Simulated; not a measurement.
Basis sets compared for AlH2(NMe2) (C2H8AlN). The state is a singlet with charge 0. Geometry PBE0-D4/def2-SVP. The program on 4 threads of Arm Neoverse V1 on a shared host; times are rough, and most runs start from earlier orbitals.

```xyz
12

Al   -1.779   -0.528    0.166
H    -2.264   -1.019    1.595
H    -2.682   -0.462   -1.138
N    -0.074   -0.021    0.007
C     0.509    0.444   -1.227
C     0.867   -0.033    1.100
H     0.898    1.477   -1.136
H    -0.234    0.439   -2.040
H     1.358   -0.191   -1.547
H     0.392   -0.390    2.027
H     1.733   -0.693    0.892
H     1.277    0.977    1.302
```

Binding counts from free atoms (Al doublet, H doublet, N quartet, C triplet) in the same basis, without a counterpoise term.

| level | functions | energy (Eh) | HOMO (eV) | LUMO (eV) | binding per atom (eV) | wall time |
| --- | --- | --- | --- | --- | --- | --- |
| PBE-D4/def2-SVP | 100 | -377.7121 | -5.21 | -1.40 | 3.66 | 0.85 s |
| PBE-D4/def2-TZVP | 178 | -377.9492 | -5.27 | -1.52 | 3.63 | 1.5 s |
| r2SCAN-D4/def2-TZVP | 178 | -378.1566 | -5.46 | -1.20 | 3.58 | 2.9 s |
| PBE0-D4/def2-SVP | 100 | -377.7595 | -6.40 | -0.65 | 3.61 | 0.95 s |
| PBE0-D4/def2-TZVP (with forces) | 178 | -377.9915 | -6.45 | -0.79 | 3.58 | 2.7 s |

Estimate the rows for PBE-D4/def2-TZVPD, r2SCAN-D4/def2-TZVPD, PBE0-D4/def2-TZVPD.


| level | functions | energy (Eh) | HOMO (eV) | LUMO (eV) | binding per atom (eV) | wall time |
| --- | --- | --- | --- | --- | --- | --- |
| PBE-D4/def2-TZVPD | 226 | -377.9501 | -5.28 | -1.56 | 3.63 | 2.2 s |
| r2SCAN-D4/def2-TZVPD | 226 | -378.1574 | -5.46 | -1.21 | 3.58 | 4.1 s |
| PBE0-D4/def2-TZVPD | 226 | -377.9923 | -6.46 | -0.82 | 3.58 | 2.6 s |
